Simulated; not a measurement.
The aim was a calculation of F₃S, charge -1, singlet, geometry from GFN2-xTB (a state made from the parent by changing its charge) (a gas-phase anion, which may not be bound at this level) with PBE0/def2-SV(P) run with an electronic-structure code.

Here is a job for the program.
Input:
```yaml
crystal:
  periodic: [false, false, false]
  atoms:
    - {symbol: F, position_ang: [3.23758003, -1.27388035, 0.19066157]}
    - {symbol: S, position_ang: [0.36754410, 0.62652303, 0.09771821]}
    - {symbol: F, position_ang: [-2.67587366, 2.23137629, -0.04132183]}
    - {symbol: F, position_ang: [-1.21511811, -2.07131463, -0.32306098]}
basis:
  gaussian:
    orbitals: def2-SV_P_.json
hamiltonian:
  xc: pbe0
total_charge: -1
```
The basis file holds def2-SV(P) in the JSON format of the Basis Set Exchange.

What the program printed (banner, timings and long lists left out):

```
Functional definition: PBE0
545 factors; integrals over basis functions are off by at most 1.1e-4 eV
mean field evaluation 1: about -18935.6690 eV, gradient 5.4e1 eV
mean field evaluation 2: about -18834.2180 eV, gradient 2.0e2 eV
mean field evaluation 4: about -18891.2506 eV, gradient 1.1e2 eV
mean field evaluation 8: about -18953.4632 eV, gradient 4.0e0 eV
mean field evaluation 16: about -18953.5373 eV, gradient 8.7e-4 eV
mean field evaluation 32: about -18953.4924 eV, gradient 5.0e-1 eV
mean field evaluation 64: about -18953.0255 eV, gradient 1.2e1 eV
mean field -18953.53726777 eV, -696.5296474215 hartree, gradient 8.6e-6 eV, S^2 0.000000; 6 other end points of the search recorded, 0 dependent functions left out
reference -18953.53727694 eV, -696.5296477585 hartree; 22, 22 occupied and 38, 38 virtual orbitals, 545 factors
Total energy: -18953.53727694 eV, -696.5296477585 hartree
```

Question: Find the mistake and give the fix.

Answer: Coordinates in bohr were typed under position_ang. The run ends without an error, but with the wrong result: -696.52965 Eh against -696.91583 Eh for the correct input (242.3 kcal/mol). Mend: convert them to ångström.
Input:
```diff
   atoms:
-    - {symbol: F, position_ang: [3.23758003, -1.27388035, 0.19066157]}
-    - {symbol: S, position_ang: [0.36754410, 0.62652303, 0.09771821]}
-    - {symbol: F, position_ang: [-2.67587366, 2.23137629, -0.04132183]}
-    - {symbol: F, position_ang: [-1.21511811, -2.07131463, -0.32306098]}
+    - {symbol: F, position_ang: [1.71325357, -0.67410845, 0.10089376]}
+    - {symbol: S, position_ang: [0.19449596, 0.33154171, 0.05171025]}
+    - {symbol: F, position_ang: [-1.41601136, 1.18079348, -0.02186657]}
+    - {symbol: F, position_ang: [-0.64301281, -1.09609250, -0.17095651]}
 basis:
```
